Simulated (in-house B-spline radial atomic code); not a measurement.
At IX (At8+): [Xe] 4f14 (5d3/2)3 (5d5/2)6 (an excited or competing configuration)

Computed with a radial B-spline atomic code at the basis-set limit: Dirac-Hartree-Fock, average of the jj configuration, Fermi nucleus of rms radius 5.53912 fm.

Z_r = [3n² - l(l+1)]/(2<r>); Z_e = n√(-2ε); the last column is Slater's effective charge. Values are occupation-weighted means over j. An effective charge above Z reflects the relativistic contraction of the inner shells.

```csv
shell,electrons,ε (eV),<r> (bohr),Z_r,Z_e,Slater
1s,2,-96496,0.01529,98.11,84.22,84.70
2s,2,-17739,0.06356,94.40,72.22,80.85
2p,6,-15297,0.0582,85.91,67.06,80.85
3s,2,-4486.2,0.1651,81.79,54.48,73.75
3p,6,-3772.2,0.1671,74.81,49.95,73.75
3d,10,-2988.1,0.1529,68.66,44.46,63.85
4s,2,-1181,0.3629,66.14,37.27,57.25
4p,6,-940.43,0.3855,59.66,33.26,57.25
4d,10,-645.58,0.4051,51.83,27.55,45.85
4f,14,-332.02,0.416,43.27,19.76,34.45
5s,2,-318.61,0.7928,47.30,24.20,27.35
5p,6,-244.98,0.8831,41.33,21.22,27.35
5d,9,-152.77,1.062,32.50,16.75,14.20
```

The least bound orbital is 5d5/2 at -151.4 eV, and it is also the most diffuse (<r> = 1.071 bohr).

For the 1s electron the small component carries 10.6 % of the norm, the zero-frequency Breit interaction raises the level by 388.2 eV, self-energy by 255.9 eV, and vacuum polarisation lowers it by 57.18 eV.

The density falls to 0.001 bohr⁻³ at 2.485 bohr; Σ<r²> = 24.764 bohr² gives, by the non-relativistic formula and without the paramagnetism of open shells, a Langevin diamagnetic susceptibility of -19.61×10⁻⁶ cm³/mol.

Run time: the run behind this took 1.2 s of wall time on one thread (processor not recorded).
